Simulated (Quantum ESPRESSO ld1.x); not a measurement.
Species: the krypton ion Kr2+. Configuration: [Ar] 3d10 4s2 4p4.

Method: Dirac Kohn-Sham, BLYP, spin-unpolarised, spherical densities, point nucleus; open shells fill j = l - 1/2 first; computed with ld1.x of Quantum ESPRESSO 7.5.

Energy parts (eV):
part                     energy
total                  -75906.4
kinetic                 77957.8
electron-nucleus      -182562.0
Hartree                 31317.8
exchange-correlation    -2620.0

Orbitals (lengths in bohr, moments of r in powers of bohr; r(max) is where P^2 peaks; r(90%) holds 90 % of the orbital's charge):
orbital  occ.  eigenvalue (eV)      <r>   <1/r>   r(max)  r(90%)
1s1/2       2         -14182.4  0.04148   36.77  0.02707  0.0742
2s1/2       2         -1889.36   0.1832   8.228   0.1543   0.284
2p1/2       2         -1710.18   0.1573   8.198   0.1211   0.257
2p3/2       4         -1656.30   0.1613   7.913   0.1244   0.263
3s1/2       2         -288.812   0.5302   2.714   0.4670   0.789
3p1/2       2         -225.556   0.5333   2.600   0.4572   0.814
3p3/2       4         -217.623   0.5438   2.531   0.4660   0.829
3d3/2       4         -107.302   0.5526   2.285   0.4090   0.905
3d5/2       6         -105.995   0.5565   2.267   0.4117   0.911
4s1/2       2         -45.8647    1.500  0.8920    1.312    2.20
4p1/2       2         -31.3051    1.721  0.7684    1.463    2.58
4p3/2       2         -30.4962    1.753  0.7523    1.490    2.62

The highest occupied level is 4p3/2 at -30.496 eV. Summed over all electrons, <r^2> = 25.74 bohr^2, which gives a Langevin (diamagnetic) susceptibility term of -20.4 x 10^-6 cm^3/mol.

Cost: the run behind this took 0.73 s of wall time on one thread of Intel Xeon at 2.6 GHz. The host was shared with other jobs, which can slow a run.
